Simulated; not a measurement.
`C[Se][Ga]([F])[F]` + H–F → `[F][Ga]([F])[F]` + `C[SeH]` at 700 K and 1 bar (ligand exchange at a Ga–Se bond).

Program: an electronic-structure code. Geometries: PBE0-D4/def2-TZVP. ΔE: electronic, gas phase. CCSD(T)/CBS adds triple-zeta CCSD(T) − MP2 to the extrapolated MP2 energy (def2 sets, frozen cores). This one scheme is used for every species. For Ga, Se outer-core shells are correlated without core-valence functions, which leaves a few kJ/mol of doubt a bond. Scalar relativity is left out up to krypton. One conformer a species, not always the lowest.

```json
{"species": "`C[Se][Ga]([F])[F]`", "CCSD(T)/CBS energy (Eh)": "-4564.21286", "H − E (kJ/mol)": "184.8", "S (J/(mol·K))": "502.7"}
{"species": "H–F", "CCSD(T)/CBS energy (Eh)": "-100.39570", "H − E (kJ/mol)": "45.2", "S (J/(mol·K))": "198.5"}
{"species": "`[F][Ga]([F])[F]`", "CCSD(T)/CBS energy (Eh)": "-2223.43412", "H − E (kJ/mol)": "61.6", "S (J/(mol·K))": "355.2"}
{"species": "`C[SeH]`", "CCSD(T)/CBS energy (Eh)": "-2441.15625", "H − E (kJ/mol)": "157.6", "S (J/(mol·K))": "325.3"}
```

H − E and S are ideal-gas, rigid-rotor, harmonic terms from PBE0-D4/def2-TZVP, for one conformer and one mirror image of each species. 1 Eh = 2625.50 kJ/mol, R = 8.31446 J/(mol·K).

Problem. By hand: ΔE, ΔH, ΔS and ΔG.

Solution. ΔE = (-2223.43412) + (-2441.15625) − (-4564.21286) − (-100.39570) = 0.01819 Eh = 47.8 kJ/mol. Δ(H − E) = 61.6 + 157.6 − 184.8 − 45.2 = -10.8, so ΔH = 37.0 kJ/mol. ΔS = 355.2 + 325.3 − 502.7 − 198.5 = -20.7 J/(mol·K). ΔG = 37.0 − 700 × (-20.7)/1000 = 51.5 kJ/mol.

Problem. By hand: the equilibrium constant, and the temperature at which ΔG would vanish if ΔH and ΔS stayed fixed.

Solution. log₁₀ K = −ΔG/(RT ln 10) = -3.8. ΔH and −TΔS have one sign here, so there is no such temperature.

TΔS isn't small against ΔH here. A doubt of 5 kJ/mol in ΔE shifts log₁₀ K by 0.4 here. Other conformers and mirror images would add mixing entropy, several J/(mol·K) or more a flexible species. Modes under 60 cm⁻¹, often nearly free rotors, make the harmonic entropy too high. These are equilibria of isolated gas molecules and say nothing of rates. Largest T1 diagnostic: 0.015 (customary marks: 0.02 for closed shells, 0.045 for open ones).

Wall times of runs on species here (2 to 8 atoms): PBE0-D4/def2-TZVP relaxation (4 runs), 0.76 to 43 s each; PBE0-D4/def2-TZVP vibrational analysis (4 runs), 1.2 s to 3 min each. They ran on 2 to 4 threads of Arm Neoverse V1 or Arm Neoverse V2 (where recorded). Some hosts were shared with other jobs. The program was a development build.
